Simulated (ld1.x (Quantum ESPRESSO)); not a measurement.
# Fm: excitation energies, all-electron against TM

Fm, norm-conserving Troullier–Martins (Kleinman–Bylander form), made with ld1.x (Quantum ESPRESSO) 7.5 (PBE, scalar-relativistic). Core [Rn] 5f11, reference 6d1 7s2 7p0. Waves: 7s (bound): rc 2.95 bohr; 7p (bound, empty): rc 4.10 bohr; 6d (bound): rc 3.35 bohr. Local part: all-electron potential smoothed inside 3.60 bohr (lloc = -1). Core correction: Bessel-smoothed model core inside 2.05 bohr.

Energies are relative to the spin-unpolarised reference configuration 6d1 7s2 7p0; without spin polarisation the order of configurations can differ from experiment.

```tsv
valence configuration	charge	ΔE all-electron (eV)	error AE − PS (meV)
6d1 7s1 7p0	+1	7.603	-17
6d0 7s2 7p1	0	0.945	-68
6d1 7s0 7p2	0	8.179	-63
6d1.5 7s1.5 7p0	0	1.644	-7.3
6d1 7s0 7p1	+1	12.580	-53
```

(1) What are ΔE and the potential's error for 6d1 7s0 7p0?

(2) What are ΔE and the potential's error for 6d1 7s1.5 7p0?

Levels in the configuration 6d1.5 7s1.5 7p0:

```json
{"level": "6d", "all-electron (eV)": "-1.489", "pseudo (eV)": "-1.477"}
{"level": "7s", "all-electron (eV)": "-4.799", "pseudo (eV)": "-4.806"}
```

Answers

(1) ΔE = 21.196 eV all-electron; the error (AE − PS) is -108 meV.

(2) ΔE = 3.100 eV all-electron; the error (AE − PS) is -4.1 meV.

Timing: the run behind this needed 2.8 s on one thread (processor not recorded).
